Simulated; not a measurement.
Values are calculated unless marked as measured or tabulated.
All-electron atom: Fl in [Rn] 5f14 6d10 7p2 7d2 (a chosen configuration; the ground configuration is not known).

Code: a radial shooting solver on a logarithmic mesh with Libxc functionals. Model: Dirac Kohn-Sham, PBE, spin-unpolarised, spherical densities, point nucleus; open shells fill j = l - 1/2 first.

Energy parts (eV):
part                       energy
total                 -1359487.46
kinetic                2048030.18
electron-nucleus      -3866346.90
Hartree                 478789.93
exchange-correlation    -19960.67

Orbitals (lengths in bohr, moments of r in powers of bohr; r(90%) holds 90 % of the orbital's charge):
\begin{tabular}{lrrr}
orbital & occ. & eigenvalue (eV) & r(90%) \\ \hline
1s1/2 & 2 & -202985.3 & 0.0180 \\
2s1/2 & 2 & -41648.40 & 0.0626 \\
2p1/2 & 2 & -40323.15 & 0.0527 \\
2p3/2 & 4 & -28215.55 & 0.0713 \\
3s1/2 & 2 & -11201.31 & 0.153 \\
3p1/2 & 2 & -10623.69 & 0.146 \\
3p3/2 & 4 & -7683.808 & 0.180 \\
3d3/2 & 4 & -6897.506 & 0.159 \\
3d5/2 & 6 & -6412.107 & 0.167 \\
4s1/2 & 2 & -3234.578 & 0.317 \\
4p1/2 & 2 & -2964.251 & 0.315 \\
4p3/2 & 4 & -2121.668 & 0.377 \\
4d3/2 & 4 & -1737.737 & 0.373 \\
4d5/2 & 6 & -1605.824 & 0.389 \\
4f5/2 & 6 & -1102.686 & 0.370 \\
4f7/2 & 8 & -1063.656 & 0.377 \\
5s1/2 & 2 & -861.8580 & 0.613 \\
5p1/2 & 2 & -742.9278 & 0.628 \\
5p3/2 & 4 & -498.7651 & 0.750 \\
5d3/2 & 4 & -336.1352 & 0.804 \\
5d5/2 & 6 & -302.3700 & 0.840 \\
6s1/2 & 2 & -171.7604 & 1.24 \\
6p1/2 & 2 & -128.5726 & 1.33 \\
5f5/2 & 6 & -109.5202 & 1.000 \\
5f7/2 & 8 & -102.1605 & 1.02 \\
6p3/2 & 4 & -75.4823 & 1.66 \\
6d3/2 & 4 & -27.8432 & 2.16 \\
6d5/2 & 6 & -23.3815 & 2.31 \\
7p1/2 & 2 & -12.9721 & 3.57 \\
7p3/2 & 0 & -7.0866 & 4.85 \\
7d3/2 & 2 & -1.1844 & 9.99 \\
7d5/2 & 0 & -1.0657 & 10.5 \\
\end{tabular}

The highest occupied level is 7d3/2 at -1.184 eV. The configuration is held as typed, so some empty levels lie below it. Summed over all electrons, <r^2> = 165.3 bohr^2, which gives a Langevin (diamagnetic) susceptibility term of -131 x 10^-6 cm^3/mol. The density falls to 0.001 e/bohr^3 at r = 5.36 bohr.

Cost: the run behind this took 0.28 s of wall time on one thread (processor not recorded).
